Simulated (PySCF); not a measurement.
# Electron correlation in Pa⁶⁵⁺ (protactinium, charge +65)

[Ar] 3d8, high-spin 3F determinant. All numbers are calculated (PySCF 2.14, the spin-free X2C one-electron Hamiltonian (Gaussian nucleus), in an even-tempered Gaussian basis (17 s from 20 bohr⁻², ratio 2.5; 13 p from 26 bohr⁻², ratio 2.5; 7 d from 26 bohr⁻², ratio 2.5; 4 f from 100 bohr⁻², ratio 2.7; 3 g from 150 bohr⁻², ratio 2.7)). Frozen: [Ne]; 16 electrons correlated; the 27 highest virtual orbitals of each spin left out.

MP2 pair energies summed by pair of shells (mhartree):

```tsv
pair	energy	share (%)
3d-3d	-255.19	38.3
3p-3d	-244.43	36.7
3p-3p	-72.35	10.8
3s-3d	-50.16	7.5
3s-3p	-39.07	5.9
3s-3s	-5.68	0.9
```

Total MP2 correlation energy: -666.89 mhartree.

At this charge the one-electron X2C treatment keeps the bare 1/r₁₂, with no two-electron picture change or Breit term. The effect here is smaller than on the frozen 1s shell; and a scalar Hamiltonian misses the large spin-orbit splitting of the p shells, which matters for ns² → np² pairs.

Spin-orbit coupling is strong in this species, so the high-spin LS determinant is a model state.
